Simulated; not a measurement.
Values are calculated unless marked as measured or tabulated.
Db4+, 101 electrons, occupied as [Hg] 5f14 6p5 6d1 7p1 (not the ground configuration).

Level of theory: scalar-relativistic Kohn-Sham, PBEsol, spin-unpolarised, spherical densities, finite nucleus; Fermi nuclear charge, rms radius 5.96 fm (estimated from 0.836 A^(1/3) + 0.57 fm) (a radial shooting solver on a logarithmic mesh with Libxc functionals).

Energy parts (hartree):
| part | energy |
|---|---|
| total | -39434.4909 |
| kinetic | 49626.3033 |
| electron-nucleus | -102641.1590 |
| Hartree | 14173.2833 |
| exchange-correlation | -592.9184 |

Orbitals (lengths in bohr, moments of r in powers of bohr; r(max) is where P^2 peaks):
| orbital | occ. | eigenvalue (hartree) | <r^2> | r(max) |
|---|---|---|---|---|
| 1s | 2 | -5939.667 | 0.0001757 | 0.006216 |
| 2s | 2 | -1173.668 | 0.002576 | 0.03881 |
| 2p | 6 | -920.4689 | 0.002515 | 0.03477 |
| 3s | 2 | -309.7586 | 0.01661 | 0.1112 |
| 3p | 6 | -241.4582 | 0.01901 | 0.1176 |
| 3d | 10 | -194.0547 | 0.01607 | 0.09689 |
| 4s | 2 | -86.17680 | 0.07472 | 0.2464 |
| 4p | 6 | -64.00178 | 0.09129 | 0.2703 |
| 4d | 10 | -45.93910 | 0.09845 | 0.2728 |
| 4f | 14 | -28.27022 | 0.09106 | 0.2315 |
| 5s | 2 | -21.97051 | 0.2969 | 0.4961 |
| 5p | 6 | -14.73706 | 0.3899 | 0.5604 |
| 5d | 10 | -8.38848 | 0.5160 | 0.6209 |
| 6s | 2 | -4.78978 | 1.348 | 1.019 |
| 6p | 5 | -3.00967 | 2.076 | 1.234 |
| 5f | 14 | -2.58125 | 0.9235 | 0.7211 |
| 6d | 1 | -1.55898 | 3.988 | 1.628 |
| 7p | 1 | -1.08763 | 10.32 | 2.878 |

The highest occupied level is 7p at -29.596 eV. The electron density at the nucleus is 2.133e+07 e/bohr^3 (large components only). The density falls to 0.001 e/bohr^3 at r = 4.09 bohr.

Cost: the run behind this took 0.17 s of wall time on one thread (processor not recorded).
